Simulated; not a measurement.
Calculated with an electronic-structure code (gas phase, PBE0-D4/def2-TZVP geometries, no zero-point term in ΔE). CCSD(T)/CBS is the MP2 limit (def2-TZVPP, def2-QZVPP) plus CCSD(T) − MP2 in def2-TZVPP, frozen cores. Functionals use def2-TZVPP. One conformer a species, not always the lowest.

`B[SiH](B)F` + `C[SiH](N)Cl` → `BC[SiH](N)Cl` + `B[SiH2]F`  (formal exchange of groups at a B–Si bond)

`B[SiH](B)F`:

Z-matrix (Å, degrees):
```
Si
B 1 2.000
F 1 1.612 2 113.1
B 1 2.000 2 108.9 3 126.7
H 1 1.497 2 107.3 3 -117.5
H 2 1.195 1 123.4 3 -8.0
H 2 1.196 1 118.3 3 173.2
H 4 1.195 1 123.4 2 -118.7
H 4 1.196 1 118.3 2 60.1
```

`C[SiH](N)Cl`:

```xyz
10

C    -1.229    0.498    0.477
Si    0.454    0.350   -0.284
N     0.823   -1.291   -0.568
Cl    1.785    1.300    1.003
H    -1.469    1.544    0.678
H    -1.988    0.085   -0.192
H    -1.272   -0.043    1.426
H     0.595    1.064   -1.574
H     0.674   -1.973    0.159
H     1.627   -1.533   -1.125
```

`BC[SiH](N)Cl`:

Cartesian coordinates in Å:
```
B -1.009 1.146 -1.413
C 0.286 0.568 -0.811
Si -0.145 -0.636 0.552
N 1.280 -1.131 1.341
Cl -1.518 0.297 1.803
H -1.642 0.504 -2.203
H -1.424 2.217 -1.081
H 0.947 1.316 -0.360
H 0.850 -0.061 -1.509
H -0.830 -1.850 0.060
H 1.252 -1.923 1.964
H 1.952 -0.449 1.657
```

`B[SiH2]F`:

Z-matrix (Å, degrees):
```
Si
F 1 1.607
B 1 2.000 2 113.6
H 1 1.490 2 107.3 3 -121.7
H 1 1.490 2 107.3 3 121.8
H 3 1.197 1 118.1 2 179.8
H 3 1.194 1 124.1 2 -0.2
```

CCSD(T)/CBS gives -8.5 kcal/mol.

Q: Another level gave -8.6 kcal/mol. Which?
A. CCSD/def2-TZVPP
B. SCS-MP2/def2-TZVPP
C. PBE-D4/def2-TZVPP
D. r2SCAN/def2-TZVPP

A: A. CCSD/def2-TZVPP -8.6, r2SCAN -7.2, SCS-MP2/def2-TZVPP -10.1, PBE-D4 -6.2 kcal/mol.

Largest T1 diagnostic among the species: 0.013.

From PBE to PBE0 (25 % exact exchange), in def2-TZVPP and without D4, ΔE moves by −1.2 kcal/mol.

CCSD(T)/CBS has its own doubt, a few kJ/mol and more with outer-core shells, so smaller differences from it don't rank the levels.

Wall-clock times of runs on species here (7 to 12 atoms): PBE-D4/def2-TZVPP single point (4 runs), 1.1 to 15 s each on 2 to 4 threads; MP2/def2-QZVPP single point (4 runs), 6.5 s to 1.7 min each on 2 to 4 threads; PBE0-D4/def2-TZVP relaxation (4 runs), 6.5 s to 2.3 min each on 2 to 4 threads, plus one NVIDIA H100 GPU for one of the runs; PBE0-D4/def2-TZVP vibrational analysis (3 runs), 31 s to 7 min each on 2 threads, plus one NVIDIA H100 GPU for one of the runs. They ran on various AMD EPYC, Arm Neoverse and Intel Xeon processors (where recorded). Some hosts and some GPUs were shared, so the times are rough. The program was a development build.
